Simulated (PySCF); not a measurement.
PySCF job for C4H7ClSi, SMILES C=C=C(C)[SiH2]Cl, PBE/def2-TZVP. Geometry optimised at TPSSh-D3(BJ)/def2-SVP. This is a generated structure with no PubChem entry under its InChIKey; it may be hypothetical. Other conformers were not sampled.

```python
import numpy as np
from pyscf import gto, scf, dft, lo
from pyscf.data import radii
from pyscf.prop.polarizability import rks as pol

mol = gto.M(
    atom='''
    C     3.13379210    0.48443078    0.07980594
    C     1.95173606   -0.07810360   -0.01586257
    C     0.75140025   -0.60933997   -0.12207725
    C     0.42574939   -2.04808570    0.23301636
    Si   -0.59048761    0.53416257   -0.74621099
    Cl   -2.13791162    0.58160477    0.65428271
    H     3.83638375    0.47943900   -0.76021314
    H     3.45587894    0.97342384    1.00533589
    H     0.04354756   -2.58817563   -0.64920406
    H    -0.36342642   -2.07768460    1.00152450
    H     1.31122606   -2.57723419    0.61207571
    H    -1.18824860    0.02651167   -2.00864726
    H    -0.06010424    1.90475372   -0.92601861
    ''',
    basis='def2-TZVP',
    charge=0,
    spin=0,
    max_memory=1600,
    verbose=4,
)
mf = dft.RKS(mol, xc='pbe').density_fit(auxbasis='def2-universal-jkfit')
mf.grids.level = 3
mf.conv_tol = 1e-10
mf.max_cycle = 100
mf.kernel()
mf.analyze()

# [left out here: the lines that compute and print the populations, bond orders and multipoles]
```

Log of the run:

```
PySCF version 2.14.0

[INPUT] verbose = 4
[INPUT] num. atoms = 13
[INPUT] num. electrons = 62
[INPUT] charge = 0
[INPUT] spin (= nelec alpha-beta = 2S) = 0
[INPUT] symmetry False subgroup None
[INPUT] Mole.unit = angstrom
[INPUT] Symbol           X                Y                Z      unit          X                Y                Z       unit  Magmom
[INPUT]  1 C      3.133792100000   0.484430780000   0.079805940000 AA    5.922008800326   0.915441500509   0.150811369713 Bohr   0.0
[INPUT]  2 C      1.951736060000  -0.078103600000  -0.015862570000 AA    3.688246620838  -0.147594413343  -0.029975912932 Bohr   0.0
[INPUT]  3 C      0.751400250000  -0.609339970000  -0.122077250000 AA    1.419940682430  -1.151485660051  -0.230692568540 Bohr   0.0
[INPUT]  4 C      0.425749390000  -2.048085700000   0.233016360000 AA    0.804549744801  -3.870321052638   0.440337102943 Bohr   0.0
[INPUT]  5 Si    -0.590487610000   0.534162570000  -0.746210990000 AA   -1.115859862849   1.009420963294  -1.410134402241 Bohr   0.0
[INPUT]  6 Cl    -2.137911620000   0.581604770000   0.654282710000 AA   -4.040067440325   1.099073728041   1.236415129938 Bohr   0.0
[INPUT]  7 H      3.836383750000   0.479439000000  -0.760213140000 AA    7.249714596232   0.906008403435  -1.436594630896 Bohr   0.0
[INPUT]  8 H      3.455878940000   0.973423840000   1.005335890000 AA    6.530664716252   1.839504460722   1.899809495296 Bohr   0.0
[INPUT]  9 H      0.043547560000  -2.588175630000  -0.649204060000 AA    0.082292961793  -4.890943102974  -1.226817872356 Bohr   0.0
[INPUT] 10 H     -0.363426420000  -2.077684600000   1.001524500000 AA   -0.686776400231  -3.926254867227   1.892607012042 Bohr   0.0
[INPUT] 11 H      1.311226060000  -2.577234190000   0.612075710000 AA    2.477858140793  -4.870266777965   1.156655459399 Bohr   0.0
[INPUT] 12 H     -1.188248600000   0.026511670000  -2.008647260000 AA   -2.245464421898   0.050099795405  -3.795793202258 Bohr   0.0
[INPUT] 13 H     -0.060104240000   1.904753720000  -0.926018610000 AA   -0.113580552525   3.599462865546  -1.749921559150 Bohr   0.0

nuclear repulsion = 320.690473085402
number of shells = 98
number of NR pGTOs = 366
number of NR cGTOs = 240
basis = def2-TZVP
ecp = {}


[settings echo left out]
init E= -906.129725753702
  HOMO = -0.300181091122265  LUMO = -0.103370026575224  gap/eV = 5.35550
cycle= 1 E= -905.779006615068  delta_E= 0.351  |g|= 0.534  |ddm|= 2.99
  HOMO = -0.167395100794564  LUMO = -0.0179613345321563  gap/eV = 4.06630
cycle= 2 E= -905.699375925385  delta_E= 0.0796  |g|= 0.753  |ddm|= 1.26
  HOMO = -0.237191084080177  LUMO = -0.053709800804364  gap/eV = 4.99278
cycle= 3 E= -905.851361425867  delta_E= -0.152  |g|= 0.0934  |ddm|= 0.844
  HOMO = -0.238988323051766  LUMO = -0.0525184978120972  gap/eV = 5.07410
cycle= 4 E= -905.852319885583  delta_E= -0.000958  |g|= 0.0751  |ddm|= 0.174
  HOMO = -0.236407907361008  LUMO = -0.0533885990949729  gap/eV = 4.98021
cycle= 5 E= -905.853711286074  delta_E= -0.00139  |g|= 0.0233  |ddm|= 0.064
  HOMO = -0.236747327470786  LUMO = -0.0524984580505302  gap/eV = 5.01367
cycle= 6 E= -905.853878081634  delta_E= -0.000167  |g|= 0.00441  |ddm|= 0.0276
  HOMO = -0.236989044622341  LUMO = -0.0527080389048087  gap/eV = 5.01454
cycle= 7 E= -905.853882217998  delta_E= -4.14e-06  |g|= 0.00203  |ddm|= 0.00486
  HOMO = -0.236977947624205  LUMO = -0.052746189579832  gap/eV = 5.01320
cycle= 8 E= -905.853883030111  delta_E= -8.12e-07  |g|= 0.000851  |ddm|= 0.00198
  HOMO = -0.236928796283128  LUMO = -0.0526926549377918  gap/eV = 5.01332
cycle= 9 E= -905.853883208571  delta_E= -1.78e-07  |g|= 0.000206  |ddm|= 0.000764
  HOMO = -0.236943508865916  LUMO = -0.0527050601936582  gap/eV = 5.01338
cycle= 10 E= -905.853883219861  delta_E= -1.13e-08  |g|= 5.32e-05  |ddm|= 0.000313
  HOMO = -0.236941743881818  LUMO = -0.0527042734215133  gap/eV = 5.01336
cycle= 11 E= -905.853883220681  delta_E= -8.2e-10  |g|= 1.24e-05  |ddm|= 9.75e-05
  HOMO = -0.236942440156027  LUMO = -0.0527046885576196  gap/eV = 5.01336
cycle= 12 E= -905.853883220723  delta_E= -4.14e-11  |g|= 2.62e-06  |ddm|= 2.49e-05
  HOMO = -0.236941885311357  LUMO = -0.0527042145806818  gap/eV = 5.01336
Extra cycle  E= -905.853883220721  delta_E= 1.36e-12  |g|= 3.64e-06  |ddm|= 7.65e-06
converged SCF energy = -905.853883220721
**** SCF Summaries ****
Total Energy =                        -905.853883220721286
Nuclear Repulsion Energy =             320.690473085402232
One-electron Energy =                -1883.993964782817557
Two-electron Energy =                  657.449608476694038
Two-electron Coulomb Energy =          730.341742029344914
DFT Exchange-Correlation Energy =      -72.892133552650819
HOMO-LUMO gap [eV] =                     5.013362377678057
**** MO energy ****
MO #1   energy= -100.648407608645  occ= 2
MO #2   energy= -65.4337086570471  occ= 2
MO #3   energy= -9.91619058962024  occ= 2
MO #4   energy= -9.90630009919885  occ= 2
MO #5   energy= -9.89716629407758  occ= 2
[...]
pop of  2 C 3dx2-y2       0.00070
pop of  2 C 4dxy          0.00037
pop of  2 C 4dyz          0.00024
pop of  2 C 4dz^2         0.00026
pop of  2 C 4dxz          0.00027
pop of  2 C 4dx2-y2       0.00039
pop of  2 C 4f-3          0.00062
pop of  2 C 4f-2          0.00026
pop of  2 C 4f-1          0.00041
pop of  2 C 4f+0          0.00046
pop of  2 C 4f+1          0.00040
pop of  2 C 4f+2          0.00015
pop of  2 C 4f+3          0.00024
pop of  3 C 1s            1.99985
pop of  3 C 2s            1.03337
pop of  3 C 3s            0.00230
pop of  3 C 4s            0.00099
pop of  3 C 5s            0.00004
pop of  3 C 2px           1.14020
pop of  3 C 2py           1.01559
pop of  3 C 2pz           1.12829
pop of  3 C 3px           0.00247
pop of  3 C 3py           0.00272
pop of  3 C 3pz           0.00189
pop of  3 C 4px           0.00038
pop of  3 C 4py           0.00067
pop of  3 C 4pz           0.00019
pop of  3 C 3dxy          0.00048
pop of  3 C 3dyz          0.00072
pop of  3 C 3dz^2         0.00068
pop of  3 C 3dxz          0.00113
pop of  3 C 3dx2-y2       0.00095
pop of  3 C 4dxy          0.00032
pop of  3 C 4dyz          0.00015
pop of  3 C 4dz^2         0.00006
pop of  3 C 4dxz          0.00016
pop of  3 C 4dx2-y2       0.00009
pop of  3 C 4f-3          0.00034
pop of  3 C 4f-2          0.00033
pop of  3 C 4f-1          0.00023
pop of  3 C 4f+0          0.00007
pop of  3 C 4f+1          0.00047
pop of  3 C 4f+2          0.00052
pop of  3 C 4f+3          0.00009
pop of  4 Si 1s           1.99998
pop of  4 Si 2s           1.99957
pop of  4 Si 3s           1.07166
pop of  4 Si 4s           0.00550
pop of  4 Si 5s           0.00028
pop of  4 Si 2px          1.99978
pop of  4 Si 2py          1.99980
pop of  4 Si 2pz          1.99978
pop of  4 Si 3px          0.63588
pop of  4 Si 3py          0.82924
pop of  4 Si 3pz          0.72040
pop of  4 Si 4px          0.01155
pop of  4 Si 4py          0.00880
pop of  4 Si 4pz          0.01140
pop of  4 Si 5px          0.00077
pop of  4 Si 5py          0.00085
pop of  4 Si 5pz          0.00052
pop of  4 Si 6px          0.00008
pop of  4 Si 6py          0.00010
pop of  4 Si 6pz          0.00007
pop of  4 Si 3dxy         0.00932
pop of  4 Si 3dyz         0.00670
pop of  4 Si 3dz^2        0.00972
pop of  4 Si 3dxz         0.00947
pop of  4 Si 3dx2-y2      0.00521
pop of  4 Si 4dxy         0.00158
pop of  4 Si 4dyz         0.00078
pop of  4 Si 4dz^2        0.00167
pop of  4 Si 4dxz         0.00236
pop of  4 Si 4dx2-y2      0.00243
pop of  4 Si 4f-3         0.00043
pop of  4 Si 4f-2         0.00062
pop of  4 Si 4f-1         0.00032
pop of  4 Si 4f+0         0.00039
pop of  4 Si 4f+1         0.00106
pop of  4 Si 4f+2         0.00058
pop of  4 Si 4f+3         0.00067
pop of  5 Cl 1s           1.99999
pop of  5 Cl 2s           1.99963
pop of  5 Cl 3s           1.86927
pop of  5 Cl 4s           0.00135
pop of  5 Cl 5s           0.00021
pop of  5 Cl 2px          1.99988
pop of  5 Cl 2py          1.99989
pop of  5 Cl 2pz          1.99988
pop of  5 Cl 3px          1.71979
pop of  5 Cl 3py          1.92876
pop of  5 Cl 3pz          1.75490
pop of  5 Cl 4px          0.00167
pop of  5 Cl 4py          0.00154
pop of  5 Cl 4pz          0.00172
pop of  5 Cl 5px          0.00031
pop of  5 Cl 5py          0.00014
pop of  5 Cl 5pz          0.00029
pop of  5 Cl 6px          0.00010
pop of  5 Cl 6py          0.00014
pop of  5 Cl 6pz          0.00011
pop of  5 Cl 3dxy         0.00184
pop of  5 Cl 3dyz         0.00147
pop of  5 Cl 3dz^2        0.00275
pop of  5 Cl 3dxz         0.00813
pop of  5 Cl 3dx2-y2      0.00330
pop of  5 Cl 4dxy         0.00018
pop of  5 Cl 4dyz         0.00018
pop of  5 Cl 4dz^2        0.00022
pop of  5 Cl 4dxz         0.00042
pop of  5 Cl 4dx2-y2      0.00021
pop of  5 Cl 4f-3         0.00009
pop of  5 Cl 4f-2         0.00019
pop of  5 Cl 4f-1         0.00003
pop of  5 Cl 4f+0         0.00016
pop of  5 Cl 4f+1         0.00046
pop of  5 Cl 4f+2         0.00047
pop of  5 Cl 4f+3         0.00013
pop of  6 H 1s            0.84324
pop of  6 H 2s            0.00528
pop of  6 H 3s            0.00284
pop of  6 H 2px           0.00034
pop of  6 H 2py           0.00023
pop of  6 H 2pz           0.00045
pop of  7 H 1s            0.84212
pop of  7 H 2s            0.00533
pop of  7 H 3s            0.00285
pop of  7 H 2px           0.00014
pop of  7 H 2py           0.00035
pop of  7 H 2pz           0.00053
pop of  8 H 1s            0.86557
pop of  8 H 2s            0.00376
pop of  8 H 3s            0.00252
pop of  8 H 2px           0.00011
pop of  8 H 2py           0.00024
pop of  8 H 2pz           0.00040
pop of  9 H 1s            0.85995
pop of  9 H 2s            0.00411
pop of  9 H 3s            0.00264
pop of  9 H 2px           0.00034
pop of  9 H 2py           0.00009
pop of  9 H 2pz           0.00034
pop of  10 H 1s           0.86278
pop of  10 H 2s           0.00422
pop of  10 H 3s           0.00256
pop of  10 H 2px          0.00037
pop of  10 H 2py          0.00020
pop of  10 H 2pz          0.00011
pop of  11 H 1s           1.07957
pop of  11 H 2s           0.00390
pop of  11 H 3s           0.00109
pop of  11 H 2px          0.00090
pop of  11 H 2py          0.00058
pop of  11 H 2pz          0.00262
pop of  12 H 1s           1.06732
pop of  12 H 2s           0.00410
pop of  12 H 3s           0.00080
pop of  12 H 2px          0.00057
pop of  12 H 2py          0.00333
pop of  12 H 2pz          0.00010
 [note: PySCF takes these on meta-Lowdin orbitals]
 ** Mulliken atomic charges  **
charge of    0C =     -0.32389
charge of    1C =      0.04024
charge of    2C =     -0.25263
charge of    3C =     -0.33575
charge of    4Si =      0.65068
charge of    5Cl =     -0.29977
charge of    6H =      0.14762
charge of    7H =      0.14868
charge of    8H =      0.12741
charge of    9H =      0.13254
charge of   10H =      0.12976
charge of   11H =     -0.08867
charge of   12H =     -0.07622
Dipole moment(X, Y, Z, Debye):  1.53448, -0.67350, -0.53767
Mulliken charges [-0.3183  0.0345 -0.0675 -0.3724  0.3223 -0.246   0.1419  0.1432  0.1307
  0.1391  0.1295 -0.0244 -0.0126] spin [0. 0. 0. 0. 0. 0. 0. 0. 0. 0. 0. 0. 0.]
lowdin charges [-0.2157 -0.0749 -0.2943 -0.2757  0.0304  0.1939  0.1414  0.1423  0.1342
  0.1349  0.1324 -0.0288 -0.0202] spin [0. 0. 0. 0. 0. 0. 0. 0. 0. 0. 0. 0. 0.]
meta_lowdin charges [-0.3239  0.0402 -0.2526 -0.3358  0.6507 -0.2998  0.1476  0.1487  0.1274
  0.1325  0.1298 -0.0887 -0.0762] spin [0. 0. 0. 0. 0. 0. 0. 0. 0. 0. 0. 0. 0.]
IAO charges [-0.3835  0.0453 -0.3114 -0.4217  0.786  -0.3208  0.1762  0.1773  0.156
  0.1614  0.1594 -0.119  -0.1053] spin [0. 0. 0. 0. 0. 0. 0. 0. 0. 0. 0. 0. 0.]
bond order C1-C2: Mayer 1.933, Wiberg (Lowdin) 2.153
bond order C1-C3: Mayer 0.047, Wiberg (Lowdin) 0.317
bond order C2-C3: Mayer 1.803, Wiberg (Lowdin) 1.937
bond order C2-C4: Mayer 0.008, Wiberg (Lowdin) 0.228
bond order C3-C4: Mayer 0.949, Wiberg (Lowdin) 1.238
bond order C2-Si5: Mayer 0.103, Wiberg (Lowdin) 0.300
bond order C3-Si5: Mayer 0.965, Wiberg (Lowdin) 1.054
bond order C4-Si5: Mayer 0.022, Wiberg (Lowdin) 0.143
bond order Si5-Cl6: Mayer 1.143, Wiberg (Lowdin) 1.789
bond order C1-H7: Mayer 0.929, Wiberg (Lowdin) 0.864
bond order C2-H7: Mayer 0.003, Wiberg (Lowdin) 0.130
bond order C1-H8: Mayer 0.927, Wiberg (Lowdin) 0.864
bond order C2-H8: Mayer 0.005, Wiberg (Lowdin) 0.130
bond order C4-H9: Mayer 0.953, Wiberg (Lowdin) 0.889
bond order C4-H10: Mayer 0.949, Wiberg (Lowdin) 0.887
bond order C4-H11: Mayer 0.965, Wiberg (Lowdin) 0.893
bond order Si5-H12: Mayer 0.915, Wiberg (Lowdin) 0.924
bond order Si5-H13: Mayer 0.934, Wiberg (Lowdin) 0.923
dipole / D [ 1.5345 -0.6735 -0.5377] traceless quadrupole (Buckingham) / D A [[-0.5338  2.829   1.1121]
 [ 2.829   0.7255 -0.3624]
 [ 1.1121 -0.3624 -0.1917]]
ESP charges [-0.6268  0.155   0.1095 -0.6012  0.0264 -0.1227  0.2413  0.2424  0.1874
  0.1841  0.1776  0.0128  0.0143]
Isotropic polarizability 92.0054870267
Polarizability anisotropy 50.6246163214
 [note: both in bohr^3. PySCF takes this anisotropy from the diagonal elements alone, so it depends on the axes; the off-diagonal elements (xy 10.38, xz 0.46, yz -1.76) make the rotation-invariant anisotropy larger]
```

The calculation finished and met its thresholds.
